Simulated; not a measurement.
Results of a calculation; reference values are marked as such.
How relativity changes the ionisation of the bohrium ion Bh3+ ([Rn] 5f14 6d4) to Bh4+ ([Rn] 5f14 6d3). Spin-unpolarised spherical Kohn-Sham, PBE, point nucleus unless stated (finite: rms radius 5.9733 fm), a radial shooting solver on a logarithmic mesh with Libxc functionals. A level marked "c x" has the speed of light scaled by that factor and shares open shells by 2j + 1; other Dirac levels either fill j = l - 1/2 first or share by 2j + 1.

level,E(Bh3+) (hartree),E(Bh4+) (hartree),IE (eV),HOMO,<r> HOMO (bohr)
non-rel.,-36737.5501,-36736.1514,38.060,6d,1.852
scalar-rel.,-41567.1546,-41565.8154,36.442,6d,1.901
"scalar-rel., finite nucleus",-41477.8097,-41476.4702,36.450,6d,1.900
"Dirac, 2j+1 shares",-41883.2882,-41881.9508,36.392,6d5/2,1.950
"Dirac, low j first",-41883.4750,-41882.1072,37.220,6d3/2,1.860
"Dirac, 2j+1 shares, finite nucleus",-41790.6601,-41789.3223,36.403,6d5/2,1.949
"Dirac, c x 2",-37684.0456,-37682.6632,37.616,6d5/2,1.874
"Dirac, c x 10",-36772.8235,-36771.4255,38.042,6d5/2,1.853
"Dirac, c x 100",-36737.9019,-36736.5032,38.060,6d5/2,1.852

NIST Atomic Spectra Database: 37.3 eV (semi-empirical). The relativistic part of the total energy of Bh3+ is -5053 hartree (Dirac, 2j+1 shares, finite nucleus), 14 % of the non-relativistic value. Spin polarisation and multiplet splitting of open shells are left out at every level.

Beside tabulated values, note that relativity, absent from the non-relativistic runs, is large for the heavy elements, and spin-unpolarised runs miss the spin-polarisation part of the exchange energy of open shells, and scalar-relativistic runs lack spin-orbit coupling.

Cost: 18 timed runs behind this needed 0.15 to 0.26 s of wall time each (median 0.24 s), on one thread (processor not recorded).
